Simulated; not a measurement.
Bk3+, configuration [Rn] 5f7 6d1 (not the ground configuration).

All-electron calculation, Dirac Kohn-Sham, BLYP, spin-unpolarised, spherical densities, finite nucleus; open shells are shared between the two j in proportion to 2j + 1; Fermi nuclear charge, rms radius 5.82 fm (estimated from 0.836 A^(1/3) + 0.57 fm). Program: a radial shooting solver on a logarithmic mesh with Libxc functionals.

Energy parts (Ry):
part                        energy
total                  -64397.0848
kinetic                 81202.1417
electron-nucleus      -168145.2428
Hartree                 23603.7407
exchange-correlation    -1057.7244

Orbitals (lengths in bohr, moments of r in powers of bohr; <r^-3> diverges for s and p1/2; r(max) is where P^2 peaks):
\begin{tabular}{lrrrrrrr}
orbital & occ. & eigenvalue (Ry) & r(max) & <r> & <r^-3> & <r^4> & small-component weight \\ \hline
1s1/2 & 2 & -9682.971 & 0.007361 & 0.01260 & - & 1.474e-07 & 1.44e-01 \\
2s1/2 & 2 & -1847.847 & 0.04472 & 0.05203 & - & 0.00001943 & 3.44e-02 \\
2p1/2 & 2 & -1787.676 & 0.03137 & 0.04176 & - & 0.00001088 & 3.46e-02 \\
2p3/2 & 4 & -1420.394 & 0.04098 & 0.05270 & 42910 & 0.00002259 & 2.86e-02 \\
3s1/2 & 2 & -476.1682 & 0.1266 & 0.1358 & - & 0.0006894 & 1.19e-02 \\
3p1/2 & 2 & -448.1532 & 0.1167 & 0.1271 & - & 0.0005772 & 1.19e-02 \\
3p3/2 & 4 & -362.3588 & 0.1356 & 0.1467 & 10900 & 0.0009808 & 1.01e-02 \\
3d3/2 & 4 & -317.8789 & 0.1038 & 0.1260 & 1950 & 0.0006119 & 9.99e-03 \\
3d5/2 & 6 & -301.0190 & 0.1088 & 0.1317 & 1452 & 0.0007096 & 9.56e-03 \\
4s1/2 & 2 & -126.8293 & 0.2809 & 0.2937 & - & 0.01362 & 4.41e-03 \\
4p1/2 & 2 & -113.8850 & 0.2762 & 0.2909 & - & 0.01364 & 4.31e-03 \\
4p3/2 & 4 & -90.92036 & 0.3123 & 0.3288 & 2961 & 0.02191 & 3.62e-03 \\
4d3/2 & 4 & -70.32772 & 0.2992 & 0.3234 & 503.1 & 0.02227 & 3.41e-03 \\
4d5/2 & 6 & -66.18553 & 0.3094 & 0.3344 & 363.9 & 0.02528 & 3.25e-03 \\
4f5/2 & 6 & -39.06258 & 0.2598 & 0.3189 & 92.85 & 0.02459 & 2.91e-03 \\
4f7/2 & 8 & -37.93538 & 0.2642 & 0.3242 & 86.26 & 0.02613 & 2.84e-03 \\
5s1/2 & 2 & -30.71645 & 0.5754 & 0.6015 & - & 0.2287 & 1.49e-03 \\
5p1/2 & 2 & -25.46285 & 0.5884 & 0.6211 & - & 0.2669 & 1.40e-03 \\
5p3/2 & 4 & -19.66257 & 0.6611 & 0.7007 & 744.8 & 0.4321 & 1.15e-03 \\
5d3/2 & 4 & -11.92687 & 0.7040 & 0.7704 & 107.7 & 0.6795 & 9.41e-04 \\
5d5/2 & 6 & -11.05721 & 0.7271 & 0.7976 & 76.62 & 0.7820 & 8.86e-04 \\
5f5/2 & 3 & -2.69002 & 0.8750 & 1.114 & 10.60 & 4.281 & 4.79e-04 \\
5f7/2 & 4 & -2.56742 & 0.8917 & 1.142 & 9.609 & 4.789 & 4.58e-04 \\
6s1/2 & 2 & -6.27028 & 1.202 & 1.304 & - & 5.119 & 3.79e-04 \\
6p1/2 & 2 & -4.66750 & 1.297 & 1.437 & - & 7.841 & 3.10e-04 \\
6p3/2 & 4 & -3.66669 & 1.490 & 1.664 & 122.6 & 14.14 & 2.32e-04 \\
6d3/2 & 0.4 & -1.86947 & 1.925 & 2.270 & 10.38 & 53.50 & 1.19e-04 \\
6d5/2 & 0.6 & -1.78736 & 2.009 & 2.363 & 7.198 & 62.43 & 1.10e-04 \\
\end{tabular}

The highest occupied level is 6d5/2 at -24.318 eV. The density falls to 0.001 e/bohr^3 at r = 3.67 bohr. Summed over all electrons, <r^2> = 52.83 bohr^2, which gives a Langevin (diamagnetic) susceptibility term of -41.8 x 10^-6 cm^3/mol. The electron density at the nucleus is 9.456e+06 e/bohr^3.

Run time: the run behind this took 0.24 s of wall time on one thread (processor not recorded).
